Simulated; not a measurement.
Reaction (substitution at a C–O bond): `FBOCF` + `NB(N)O` → `NB(O)NCF` + `OBF`

Calculated with an electronic-structure code (gas phase, PBE0-D4/def2-TZVP geometries, no zero-point term in ΔE). CBS: MP2 limit from def2 TZ/QZ plus the TZ coupled-cluster correction, frozen cores. This one scheme is used for every species. DFT in def2-TZVPP. Each species was taken in one conformer, which may not be the lowest.

```
   species  ωB97X-V energy (Eh)
   `FBOCF`           -339.80510
  `NB(N)O`           -212.75214
`NB(O)NCF`           -351.31756
     `OBF`           -201.25033
```

Q: Work out ΔE.

A: ΔE = (-351.31756) + (-201.25033) − (-339.80510) − (-212.75214) = -0.01065 Eh = -0.29 eV. CCSD(T)/CBS gives -0.30 eV.

Q: What do rigid-rotor, harmonic-oscillator terms from PBE0-D4/def2-TZVP frequencies (298.15 K, 1 bar) make of the CCSD(T)/CBS value? (An estimate is asked.)

A: Computed: ΔZPE = +0.04 eV, ΔH = -0.28 eV, ΔS = -23 J/(mol·K), ΔG = -0.21 eV.

Largest T1 diagnostic among the species: 0.013.

In def2-TZVPP, CCSD(T) changes the Hartree–Fock value by −0.15 eV (the triples alone add −0.02 eV) and MP2 changes it by −0.17 eV. Leaving LDA and LC-ωPBE aside and taking each functional with its dispersion term where it has one, the values, not all of them listed here, spread over 0.10 eV, from revPBE-D4 to BHLYP-D4. LDA lies −0.04 eV from PBE without D4.

Wall-clock times of runs on species here (5 to 12 atoms): revPBE-D4/def2-TZVPP single point (4 runs), 1.4 to 3.4 s each; PBE0-D4/def2-TZVP vibrational analysis (4 runs), 33 s to 2.9 min each. They ran on 2 to 4 threads of Arm Neoverse N1 or Intel Xeon 6975P-C (where recorded). Some hosts were shared, so the times are rough. The program was a development build.
